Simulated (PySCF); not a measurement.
F₆Si (SMILES F[Si-2](F)(F)(F)(F)F), charge -2, singlet, at a GFN2-xTB geometry (in this run its highest filled SCF level lies above zero, so its values depend strongly on the basis, on diffuse functions most of all); SVWN5/STO-3G run with PySCF.

A correct input:

PySCF was given this input:
```python
from pyscf import gto, scf, dft

mol = gto.Mole()
mol.atom = '''
    F     0.398849   -1.654343   -0.164620
    Si    0.000000    0.000000   -0.000000
    F     1.175047    0.400278   -1.175616
    F    -1.175047   -0.400278    1.175616
    F     1.176101    0.161115    1.230390
    F    -0.398849    1.654343    0.164620
    F    -1.176101   -0.161115   -1.230390
'''
mol.basis = 'sto-3g'
mol.charge = -2
mol.spin = 0
mol.verbose = 4
mol.build()

mf = dft.RKS(mol)
mf.xc = 'lda,vwn'
mf.kernel()
mf.analyze()
```

It converges to -870.94147 Eh.

Edit:
```diff
 mf.xc = 'lda,vwn'
+mf.disp = 'd3-bj'
 mf.kernel()
```

### Question
Predict the outcome of the edited job.

### Answer
The dispersion key is misspelt. The program stops before any SCF cycle: `ValueError: Unknown dispersion version d3-bj.`.

Edit:
```diff
 mol.atom = '''
-    F     0.398849   -1.654343   -0.164620
-    Si    0.000000    0.000000   -0.000000
-    F     1.175047    0.400278   -1.175616
-    F    -1.175047   -0.400278    1.175616
-    F     1.176101    0.161115    1.230390
-    F    -0.398849    1.654343    0.164620
-    F    -1.176101   -0.161115   -1.230390
+F     0.05982732   -0.24815145   -0.02469306
+Si    0.00000000    0.00000000   -0.00000000
+F     1.17504728    0.40027767   -1.17561587
+F    -1.17504728   -0.40027767    1.17561587
+F     1.17610141    0.16111496    1.23038955
+F    -0.39884880    1.65434300    0.16462041
+F    -1.17610141   -0.16111496   -1.23038955
 '''
```

### Question
What does the program do after this edit?

### Answer
Atom 1 was placed far too close to atom 2. The run ends without an error, but with the wrong result: -793.69457 Eh against -870.94147 Eh for the correct input (77.25 Eh). Signs: nuclear repulsion 742.86 Eh in place of 484.33 Eh.

Edit:
```diff
 mol.atom = '''
-    F     0.398849   -1.654343   -0.164620
-    Si    0.000000    0.000000   -0.000000
-    F     1.175047    0.400278   -1.175616
-    F    -1.175047   -0.400278    1.175616
-    F     1.176101    0.161115    1.230390
-    F    -0.398849    1.654343    0.164620
-    F    -1.176101   -0.161115   -1.230390
+F     0.39884880   -1.65434300   -0.16462041
+Si    0.00000000    0.00000000   -0.00000000
+F     1.17504728    0.40027767   -1.17561587
+F    -1.17504728   -0.40027767    1.17561587
+F     1.17610141    0.16111496    1.23038955
+F    -0.39884880    1.65434300    0.16462041
+F    -1,17610141   -0.16111496   -1.23038955
 '''
```

### Question
What does the program do after this edit?

### Answer
A coordinate of atom 7 has a decimal comma. The run doesn't converge: `SCF not converged.`.

Edit:
```diff
 mol.atom = '''
-    F     0.398849   -1.654343   -0.164620
-    Si    0.000000    0.000000   -0.000000
-    F     1.175047    0.400278   -1.175616
-    F    -1.175047   -0.400278    1.175616
-    F     1.176101    0.161115    1.230390
-    F    -0.398849    1.654343    0.164620
-    F    -1.176101   -0.161115   -1.230390
+F     0.39884880   -1.65434300   -0.16462041
+Si    0.00000000    0.00000000   -0.00000000
+F     1.17504728    0.40027767   -1.17561587
+F    -1.17504728   -0.40027767    1.17561587
+F     1.17610141    0.16111496    1.23038955
+F    -0.39884880    1.65434300    0.16462041
+Ff    -1.17610141   -0.16111496   -1.23038955
 '''
```

### Question
What does the program do after this edit?

### Answer
The element symbol of atom 7 was typed as Ff. The program stops before any SCF cycle: `RuntimeError: Unsupported atom symbol FF`.
